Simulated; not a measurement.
Reaction: CH5ClOSi (SMILES Cl[SiH2]CO) → CH5OSi (SMILES OC[SiH2], doublet) + Cl (doublet) (the Cl-Si bond breaks)
Each species at its own B3LYP-D3(BJ)/def2-TZVP minimum, one conformer.

Quantity: bond dissociation energy (electronic), in kcal/mol. Open shells are spin-unrestricted; no spin-orbit coupling. CBS(X,Y): correlation extrapolated as X^-3, Hartree-Fock from the larger set. A bracket is a step between two methods taken in the basis named. The functionals are non-relativistic, so their misses hold any scalar relativity. Double hybrids freeze cores in their MP2 part. '+ core + X2C': CCSD(T) terms for core correlation (cc-pwCVTZ, 1s frozen past Ne) and scalar relativity (cc-pVTZ-DK).

CCSD(T)/CBS(cc-pV(T+d)Z,cc-pV(Q+d)Z) + [CCSDT(Q) - CCSD(T)]/cc-pV(D+d)Z + core + X2C gives 114.2 kcal/mol.

Problem. How far off this value is PBE/def2-TZVPD, in which direction, and which of these levels come nearer: r2SCAN/def2-TZVPD, B3LYP/def2-TZVPD, PBE0/def2-TZVPD, B2PLYP/def2-TZVPD, CCSD(T)/CBS(cc-pV(T+d)Z,cc-pV(Q+d)Z) + core + X2C?

Solution. PBE gives 110.3 kcal/mol, 3.9 kcal/mol below it. Differences of the others: r2SCAN/def2-TZVPD -3.7; B3LYP/def2-TZVPD -7.7; PBE0/def2-TZVPD -4.5; B2PLYP/def2-TZVPD -5.0; CCSD(T)/CBS(cc-pV(T+d)Z,cc-pV(Q+d)Z) + core + X2C 0.0 kcal/mol. Nearer than PBE: r2SCAN/def2-TZVPD, CCSD(T)/CBS(cc-pV(T+d)Z,cc-pV(Q+d)Z) + core + X2C.
